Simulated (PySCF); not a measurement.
## Calculated NMR parameters of Cl[Si](Cl)(Cl)c1ccccc1

```
Formula                               : C6H5Cl3Si
SMILES                                : Cl[Si](Cl)(Cl)c1ccccc1
InChI                                 : InChI=1S/C6H5Cl3Si/c7-10(8,9)6-4-2-1-3-5-6/h1-5H
Point group of the computed structure : Cs
Degrees of unsaturation               : 4
Carbon signals                        : 4
Proton signals                        : 3
```

Structure with atom numbers: `[Cl:1][Si:2]([Cl:3])([Cl:4])[c:5]1[cH:6][cH:7][cH:8][cH:9][cH:10]1`; H(Xn) means a hydrogen on atom n.

How the numbers were obtained: geometry: GFN2-xTB, σ from GIAO-PBE0/pcSseg-1, in PySCF 2.14 (no relativistic terms, isolated molecule, rapidly exchanging positions averaged, one conformer).

References, each an isolated molecule treated in the same way: $^{1}$H and $^{13}$C and $^{29}$Si against TMS.

```tsv
carbon	δC, type	δH (multiplicity)	HMBC from (2–3 bonds)	span of the C tensor (ppm)
C5	142.0, C	–	H(C6)/H(C10), H(C7)/H(C9)	213
C6/C10	138.5, CH	7.89 (m)	H(C6)/H(C10), H(C8), H(C7)/H(C9)	243
C7/C9	133.5, CH	7.74 (m)	H(C6)/H(C10), H(C8), H(C7)/H(C9)	237
C8	137.9, CH	7.79 (m)	H(C6)/H(C10), H(C7)/H(C9)	242
```

Other nuclei:
| atoms | nucleus | environment | δ (ppm) | σ (ppm) |
| --- | --- | --- | --- | --- |
| Si2 | $^{29}$Si | silicon bonded to C, 3 Cl | 18.0 | 331.2 |

- Carbon types of the structure: 1 × C, 5 × CH, which accounts for all hydrogens.
- δC 142.0: substituted aromatic carbon.
- δC 138.5, 137.9, 133.5: aromatic CH; the aromatic region.
- δH 7.89, 7.79, 7.74: hydrogen on an aromatic CH; the ring current deshields protons in the ring plane.

Shifts are as computed. Against solution values, carbons near 30 ppm lie about +3 ppm off and those near 130 ppm about +5 ppm. Of 1211 compounds with measured shifts, 218 miss one by over three times the rms of a fit or turn the order of signals round; such compounds aren't used in these exercises. Multiplicities follow the n + 1 count of equivalent neighbours, as no J values were calculated; m marks all less simple cases, F and P coupling included.

Run time: the PBE0/pcSseg-1 NMR shielding run behind this (15 atoms in its input) took 48 s on one thread (processor not recorded).
